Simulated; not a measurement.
Frontier orbitals of CH$_{2}$BNO (`OC1=NB1`).

The species carries charge 0 and has multiplicity 1. All single points use the PBE0-D4/def2-TZVP geometry. It is one conformer, not always the lowest. Basis def2-TZVPP, the Gaussian-basis code of the program.

```json
{"functional": "BHLYP", "HOMO (eV)": "-9.09", "LUMO (eV)": "0.58"}
```

Problem. Give HOMO and LUMO (eV) with LDA (SPW92), PBE, revPBE, BLYP, r2SCAN, B97M-V, PBE0, B3LYP, r2SCANh, r2SCAN0, HSE06 (plane-wave form), CAM-B3LYP, LC-ωPBE, ωB97X-V, ωB97M-V, HF. (Estimate.)

Solution. The calculation gave: 
```
             functional    HOMO   LUMO
            LDA (SPW92)   -6.49  -1.94
                    PBE   -6.32  -1.67
                 revPBE   -6.25  -1.56
                   BLYP   -6.24  -1.54
                 r2SCAN   -6.55  -1.35
                 B97M-V   -6.66  -1.26
                   PBE0   -7.72  -0.53
                  B3LYP   -7.52  -0.80
                r2SCANh   -7.08  -0.94
                r2SCAN0   -7.89  -0.34
HSE06 (plane-wave form)   -7.32  -0.92
              CAM-B3LYP   -9.20   0.61
                LC-ωPBE  -10.54   1.84
                ωB97X-V  -10.17   1.75
                ωB97M-V  -10.08   1.53
                     HF  -11.17   2.95
```

B3LYP here is the variant with VWN-RPA as its local correlation; programs differ in this. LC-ωPBE has ω = 0.4 bohr⁻¹. Positive LUMOs are unbound and depend on the basis.

Wall-clock times of runs on this molecule (6 atoms): LC-wPBE/def2-TZVPP single point, 1.2 s; PBE0-D4/def2-TZVPP single point, 1.2 s; wB97X-V/def2-TZVPP single point, 3.7 s; wB97M-V/def2-TZVPP single point, 4.7 s; PBE0-D4/def2-TZVP relaxation, 13 s; PBE0-D4/def2-TZVP vibrational analysis, 36 s. They ran on 2 threads of Arm Neoverse V2. The hosts were shared, and the program was a development build.
